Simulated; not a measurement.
An input meant for BCP, `Cc1cc(-c2ccccc2)c2ccc3c(-c4ccccc4)cc(C)nc3c2n1` (charge 0, singlet; atoms displaced at random, 0.15 Å in each coordinate).

```yaml
crystal:
  periodic: [false, false, false]
  atoms:
    - {symbol: C, position_ang: [-3.401874, -4.183566, -0.395673]}
    - {symbol: C, position_ang: [-2.875691, -2.695712, -0.200805]}
    - {symbol: C, position_ang: [-3.458084, -1.642773, -0.021897]}
    - {symbol: C, position_ang: [-2.733400, -0.201672, -0.098876]}
    - {symbol: C, position_ang: [-3.546880, 1.202930, -0.448421]}
    - {symbol: C, position_ang: [-3.981655, 1.498358, -1.392167]}
    - {symbol: C, position_ang: [-4.588848, 2.736208, -1.584059]}
    - {symbol: C, position_ang: [-5.104221, 3.497178, -0.129491]}
    - {symbol: C, position_ang: [-4.557374, 2.711597, 0.984078]}
    - {symbol: C, position_ang: [-4.013995, 1.728455, 0.832572]}
    - {symbol: C, position_ang: [-1.530124, -0.165026, -0.001839]}
    - {symbol: C, position_ang: [-0.335596, 1.016144, -0.065165]}
    - {symbol: C, position_ang: [0.554828, 0.828464, 0.082017]}
    - {symbol: C, position_ang: [1.490943, -0.330381, 0.162696]}
    - {symbol: C, position_ang: [2.800745, -0.246253, 0.431410]}
    - {symbol: C, position_ang: [3.829453, 0.732103, 0.472739]}
    - {symbol: C, position_ang: [4.092074, 1.449021, 1.609960]}
    - {symbol: C, position_ang: [4.959535, 2.523067, 1.789120]}
    - {symbol: C, position_ang: [5.343272, 2.812806, 0.563313]}
    - {symbol: C, position_ang: [4.884569, 2.420126, -0.751849]}
    - {symbol: C, position_ang: [4.255976, 1.639617, -0.934957]}
    - {symbol: C, position_ang: [3.393596, -1.511111, 0.111082]}
    - {symbol: C, position_ang: [2.452858, -2.797036, 0.382215]}
    - {symbol: C, position_ang: [3.232741, -4.273001, -0.053662]}
    - {symbol: N, position_ang: [1.311757, -2.735372, -0.008242]}
    - {symbol: C, position_ang: [0.326607, -1.552530, 0.274297]}
    - {symbol: C, position_ang: [-0.815454, -1.351503, -0.141067]}
    - {symbol: N, position_ang: [-1.309284, -2.699902, -0.292461]}
    - {symbol: H, position_ang: [-3.830446, -4.091527, -1.310420]}
    - {symbol: H, position_ang: [-4.099998, -3.976687, 0.426994]}
    - {symbol: H, position_ang: [-3.018535, -4.896825, -0.277292]}
    - {symbol: H, position_ang: [-4.502815, -1.256735, -0.461288]}
    - {symbol: H, position_ang: [-3.465088, 1.108259, -2.528357]}
    - {symbol: H, position_ang: [-5.087581, 3.328476, -2.609775]}
    - {symbol: H, position_ang: [-5.673074, 4.511043, -0.281642]}
    - {symbol: H, position_ang: [-5.285962, 3.278603, 1.628497]}
    - {symbol: H, position_ang: [-3.791451, 1.369504, 1.670549]}
    - {symbol: H, position_ang: [-1.251734, 2.010287, -0.000348]}
    - {symbol: H, position_ang: [1.351891, 1.765687, 0.095084]}
    - {symbol: H, position_ang: [3.329985, 0.945002, 2.456458]}
    - {symbol: H, position_ang: [4.824346, 3.027628, 2.633369]}
    - {symbol: H, position_ang: [6.124434, 4.037960, 0.862724]}
    - {symbol: H, position_ang: [5.660968, 2.884235, -1.701938]}
    - {symbol: H, position_ang: [3.873708, 0.820158, -1.843932]}
    - {symbol: H, position_ang: [4.274093, -1.816433, 0.561073]}
    - {symbol: H, position_ang: [4.058152, -3.967622, -0.770131]}
    - {symbol: H, position_ang: [3.723038, -4.585279, 1.317032]}
    - {symbol: H, position_ang: [2.446767, -4.935491, 0.206263]}
basis:
  gaussian: {orbitals: def2-mTZVP, fitting: {mean_field: def2-universal-jkfit}}
hamiltonian: {xc: {name: PBE1PBE}, dispersion: d4}
scf: {omitted_lower_state_checks: [starts]}
output: {forces: true}
```

```sh
$ dft run in.yaml --threads 2 --pin off --events-out ev --progress --plain --max-ram 20480MiB --backend cuda --devices 0, --max-vram 18GiB
```

Shortened log:

```
Error: YAML parse error: error: line 54 column 19: hamiltonian.xc: no functional is named "PBE1PBE"; the names, which are not case-sensitive, are SVWN5, SPW92, PBE, PBE0, PBEsol, revPBE, revPBE0, RPBE, rPW86-PBE, HSE06, wPBEh, LC-wPBE, HISS, HF, BLYP, B3LYP, B3LYP5, BHLYP, CAM-B3LYP, r2SCAN, r2SCANh, r2SCAN0, r2SCAN50, B97, wB97, wB97X, wB97X-V, B97M-V, wB97M-V, B2PLYP, B2GP-PLYP, PBE0-DH, PBE-QIDH
52 | basis:
53 |   gaussian: {orbitals: def2-mTZVP, fitting: {mean_field: def2-universal-jkfit}}
54 | hamiltonian: {xc: {name: PBE1PBE}, dispersion: d4}
55 | scf: {omitted_lower_state_checks: [starts]}
56 | output: {forces: true}
```

In this input the method's name isn't one that the program takes here. The program refused the input.

Cost: the run behind this (48 atoms in its input) lasted 0.05 s of wall time on one NVIDIA H100 GPU, with 2 threads of AMD EPYC 7R13. The host and GPU were shared, so the time is rough. The program was a development build.
